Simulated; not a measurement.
One geometry of CH₆FNOSi₂, SMILES `O[Si@@]1([SiH3])N[C@H]1F`, several functionals.

```yaml
crystal:
  periodic: [false, false, false]
  atoms:
    - {symbol: O, position_ang: [-1.037743, -1.697127, 0.577139]}
    - {symbol: Si, position_ang: [-0.264882, -0.321700, 0.146537]}
    - {symbol: Si, position_ang: [1.641153, -0.914148, -1.048875]}
    - {symbol: N, position_ang: [-1.147945, 1.065583, -0.239225]}
    - {symbol: C, position_ang: [-0.547622, 1.281549, 1.031925]}
    - {symbol: F, position_ang: [-1.451072, 1.321316, 2.095544]}
    - {symbol: H, position_ang: [-1.841506, -1.590466, 1.093932]}
    - {symbol: H, position_ang: [1.259968, -1.486317, -2.367058]}
    - {symbol: H, position_ang: [2.444313, -1.910180, -0.295159]}
    - {symbol: H, position_ang: [2.446553, 0.316034, -1.264006]}
    - {symbol: H, position_ang: [-1.553109, 1.753378, -0.851334]}
    - {symbol: H, position_ang: [0.128793, 2.126980, 1.154676]}
basis:
  gaussian: {orbitals: def2-TZVPP}
hamiltonian: {xc: pbe, dispersion: d4}
output: {forces: true, orbitals: {seedname: orbitals}}
```

```sh
$ dft run in.yaml --threads 2 --pin off --events-out ev --progress --plain --max-ram 22528MiB --backend cuda --devices 0, --max-vram 18GiB
```

It prints (some lines left out):

```
Functional definition: PBE
1572 factors; their error is unknown
mean field evaluation 1: about -23116.5919 eV, gradient 9.2e1 eV
mean field evaluation 2: about -23039.6442 eV, gradient 1.9e2 eV
mean field evaluation 4: about -23130.7164 eV, gradient 2.7e1 eV
mean field evaluation 8: about -23132.1292 eV, gradient 2.8e-1 eV
mean field evaluation 16: about -23132.0831 eV, gradient 5.8e-4 eV
mean field -23132.08313163 eV, -850.0883755983 hartree, gradient 3.2e-5 eV, S^2 0.000000; 0 other end points of the search recorded, 0 dependent functions left out
reference -23132.08317896 eV, -850.0883773377 hartree; 32, 32 occupied and 260, 260 virtual orbitals, 1572 factors
Total energy: -23132.36710920 eV, -850.0988115815 hartree
Atom 0 at    -1.037743    -1.697127     0.577139 Å, force     0.103811    -0.548134    -0.101455 eV/Å
Atom 1 at    -0.264882    -0.321700     0.146537 Å, force     0.491495    -0.126074    -0.117738 eV/Å
Atom 2 at     1.641153    -0.914148    -1.048875 Å, force    -0.090959     0.005591     0.036048 eV/Å
Atom 3 at    -1.147945     1.065583    -0.239225 Å, force    -0.189679     0.044023    -0.201873 eV/Å
Atom 4 at    -0.547622     1.281549     1.031925 Å, force     0.326319     0.151597    -0.105923 eV/Å
Atom 5 at    -1.451072     1.321316     2.095544 Å, force    -0.435290     0.015842     0.565963 eV/Å
Atom 6 at    -1.841506    -1.590466     1.093932 Å, force    -0.370845     0.037115     0.241430 eV/Å
Atom 7 at     1.259968    -1.486317    -2.367058 Å, force    -0.020666    -0.062789    -0.147130 eV/Å
Atom 8 at     2.444313    -1.910180    -0.295159 Å, force     0.090811    -0.103604     0.071422 eV/Å
Atom 9 at     2.446553     0.316034    -1.264006 Å, force     0.079912     0.122250    -0.021049 eV/Å
Atom 10 at    -1.553109     1.753378    -0.851334 Å, force    -0.161859     0.272525    -0.253217 eV/Å
Atom 11 at     0.128793     2.126980     1.154676 Å, force     0.176949     0.191658     0.033522 eV/Å
Dipole moment:     0.044192     0.079239    -0.305759 e Å
```

It took 3.7 s on 2 threads of an AMD EPYC 7R13 on a shared host and a share of an NVIDIA H100 80 GB, with 0.85 GiB of host memory at the peak.

With the line `hamiltonian: {xc: {name: wB97M-V}}` (abridged; 8 s):

```
Functional definition: wB97M-V
mean field evaluation 16: about -23144.6382 eV, gradient 2.5e-4 eV
mean field -23144.63817299 eV, -850.5497648581 hartree, gradient 7.4e-5 eV, S^2 0.000000
Total energy: -23144.63822988 eV, -850.5497669489 hartree
Atom 0 force    -0.068305    -0.057071     0.057779 eV/Å
Atom 1 force     0.114750     0.064176    -0.049951 eV/Å
Atom 2 force     0.082976    -0.032126    -0.047684 eV/Å
Atom 3 force    -0.164507     0.043696    -0.284798 eV/Å
Atom 4 force     0.404015     0.043273     0.048066 eV/Å
Atom 5 force    -0.181094    -0.007733     0.168984 eV/Å
Atom 6 force     0.024645    -0.021908    -0.016828 eV/Å
Atom 7 force     0.034346     0.071350     0.158906 eV/Å
Atom 8 force    -0.098612     0.119994    -0.083641 eV/Å
Atom 9 force    -0.095239    -0.137079     0.027584 eV/Å
Atom 10 force     0.030353    -0.027621     0.051852 eV/Å
Atom 11 force    -0.083329    -0.058951    -0.030269 eV/Å
Dipole moment:     0.095507     0.052088    -0.335985 e Å
```

With the line `hamiltonian: {xc: {name: wB97X-V}}` and no forces (abridged; 6 s):

```
Functional definition: wB97X-V
mean field evaluation 16: about -23143.2480 eV, gradient 1.4e-4 eV
mean field -23143.24799847 eV, -850.4986768869 hartree, gradient 3.1e-5 eV, S^2 0.000000
Total energy: -23143.24799612 eV, -850.4986768007 hartree
```
